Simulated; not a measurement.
Abridged output of a molecular run:

```
Functional definition: HF
1374 factors; integrals over basis functions are off by at most 1.2e-3 eV
mean field evaluation 1: about -65437.6151 eV, gradient 3.9e1 eV
mean field evaluation 2: about -65437.8612 eV, gradient 3.9e1 eV
mean field evaluation 4: about -65441.2720 eV, gradient 3.9e0 eV
mean field evaluation 8: about -65441.3332 eV, gradient 3.0e-1 eV
mean field -65441.33354849 eV, -2404.9246501780 hartree, gradient 2.5e-6 eV, S^2 0.000000; 0 other end points of the search recorded, 0 dependent functions left out
12 core orbitals not correlated: weight in the atoms' cores, before any rotation towards them, 1.000 or more for the frozen orbitals, at most 0.000 for the correlated occupied ones
reference -65441.33354849 eV, -2404.9246501780 hartree; 18, 18 occupied and 195, 195 virtual orbitals, 1374 factors
second order -24.53394013 eV of doubles, -0.00000000 eV of singles
cycle   1  -24.52587190 eV  change    8.1e-3 eV  update   1.1e-1
cycle   2  -25.16849014 eV  change   -6.4e-1 eV  update   3.0e-2
cycle   3  -25.27799942 eV  change   -1.1e-1 eV  update   1.5e-2
cycle   4  -25.26517781 eV  change    1.3e-2 eV  update   3.9e-3
cycle   5  -25.26381239 eV  change    1.4e-3 eV  update   2.0e-3
cycle   6  -25.26471904 eV  change   -9.1e-4 eV  update   6.6e-4
cycle   7  -25.26438570 eV  change    3.3e-4 eV  update   2.8e-4
cycle   8  -25.26426124 eV  change    1.2e-4 eV  update   1.0e-4
cycle   9  -25.26429499 eV  change   -3.4e-5 eV  update   4.3e-5
cycle  10  -25.26430911 eV  change   -1.4e-5 eV  update   1.8e-5
perturbative correction -0.96330873 eV, -0.0354009428 hartree
Total energy: -65467.56116633 eV, -2405.8884973559 hartree
```

Its atoms:

Cartesian coordinates in Å:
```
O 1.374 -0.171 1.540
C 0.488 0.329 0.578
N -0.351 -0.724 0.060
As -1.405 -0.386 -1.423
H 1.840 -0.910 1.136
H -0.070 1.127 1.085
H 1.015 0.775 -0.277
H -0.908 -1.137 0.799
H -0.238 0.005 -2.325
H -1.746 1.093 -1.173
```

Q: Which basis set was used?
A. def2-TZVPPD
B. def2-TZVPP
C. def2-SVPD
D. cc-pV(D+d)Z

A: B. It gives 225 functions.

Q: Write the keys of the input that set method, charge and spin (a neutral closed shell needs none for the last two).

A: 
```yaml
correlation: {method: ccsd_t}
```

Wall-clock time of a run on this molecule (10 atoms): CCSD(T)/def2-TZVPP single point, 1.7 min. It ran on 4 threads of AMD EPYC 7R43. The host was shared, and the program was a development build.
